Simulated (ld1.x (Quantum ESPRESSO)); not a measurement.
How hard is this Lu (Z = 71) RRKJ potential?

* Element: lutetium (Lu)
* Generator: ld1.x (Quantum ESPRESSO) 7.5
* Type: norm-conserving RRKJ (Kleinman–Bylander form)
* Functional: LDA (PZ)
* Relativity: fully relativistic
* Frozen core: [Kr] 4d10 5s2
* Valence charge: 23
* Reference configuration: 4f14 5p6 5d1 6s2 6p0
* Partial waves: 5p (bound): rc 1.50 bohr; 5d (bound): rc 2.65 bohr; 4f (bound): rc 1.10 bohr; 6s (bound): rc 2.40 bohr
* Local potential: the s channel
* Core correction: Bessel-smoothed model core inside 0.80 bohr
* rho0: 0.01

Open shells are filled in proportion to 2j + 1 (rel_dist='average').

The pseudo-atom Hamiltonian at the reference potential is diagonalised in spherical Bessel functions j_l(qr) that vanish at 20 bohr, with q² up to the cutoff. All-electron valence levels (Ry): 5p1/2 -2.7015, 6p1/2 -0.1215, 5p3/2 -2.1913, 6p3/2 -0.0960, 5d3/2 -0.1561, 5d5/2 -0.1321, 4f5/2 -0.7812, 4f7/2 -0.6690, 6s -0.3534.

Question: How do the lowest levels (Ry) of each channel move with the cutoff, and are there ghosts?

Answer:

```csv
cutoff (Ry),p1/2 #1,p1/2 #2,p1/2 #3,p3/2 #1,p3/2 #2,p3/2 #3,d3/2 #1,d5/2 #1,d5/2 #2,f5/2 #1,f7/2 #1,f7/2 #2,s #1,s #2,Σ f·Δε (mRy)
8,-2.0458,-0.0835,0.0509,-1.7574,-0.0712,0.0546,-0.0480,-0.0453,0.0639,0.1001,0.1001,0.2136,-0.3451,-0.0012,14594.1
15,-2.5415,-0.0894,0.0493,-1.9662,-0.0746,0.0536,-0.1437,-0.1230,0.0551,0.1001,0.1001,0.2136,-0.3503,-0.0020,12672.1
25,-2.5663,-0.0895,0.0493,-2.0275,-0.0755,0.0533,-0.1548,-0.1308,0.0546,0.1001,0.1001,0.2136,-0.3512,-0.0021,12366.5
35,-2.6430,-0.0901,0.0491,-2.1304,-0.0768,0.0529,-0.1548,-0.1308,0.0546,0.1001,0.1001,0.2136,-0.3514,-0.0021,11800.9
50,-2.6943,-0.0908,0.0490,-2.1845,-0.0778,0.0526,-0.1548,-0.1308,0.0546,0.1001,0.1001,0.2136,-0.3515,-0.0021,11482.0
70,-2.7012,-0.0909,0.0489,-2.1909,-0.0779,0.0526,-0.1548,-0.1308,0.0546,0.1001,0.1001,0.2136,-0.3515,-0.0021,11442.5
100,-2.7014,-0.0909,0.0489,-2.1912,-0.0779,0.0526,-0.1548,-0.1308,0.0546,0.1001,0.1001,0.2135,-0.3515,-0.0021,11440.8
140,-2.7015,-0.0909,0.0489,-2.1912,-0.0779,0.0526,-0.1548,-0.1308,0.0546,-0.5065,-0.4080,0.1002,-0.3515,-0.0021,3735.4
180,-2.7015,-0.0909,0.0489,-2.1912,-0.0779,0.0526,-0.1548,-0.1308,0.0546,-0.7745,-0.6627,0.1002,-0.3515,-0.0021,89.6
260,-2.7015,-0.0909,0.0489,-2.1912,-0.0779,0.0526,-0.1548,-0.1308,0.0546,-0.7807,-0.6686,0.1002,-0.3515,-0.0021,6.0
400,-2.7015,-0.0909,0.0489,-2.1912,-0.0779,0.0526,-0.1548,-0.1308,0.0546,-0.7811,-0.6690,0.1002,-0.3515,-0.0021,0.0
```

Result: no extra level below or beside the all-electron valence levels (p1/2, p3/2, d3/2, d5/2, f5/2, f7/2, s tested); 10 mRy is reached at 260 Ry and 1 mRy at over 300 Ry.

No test is counted, since the test run did not reproduce the reference configuration.

Run time: the run behind this took 14 s (wall time) on one thread (processor not recorded).
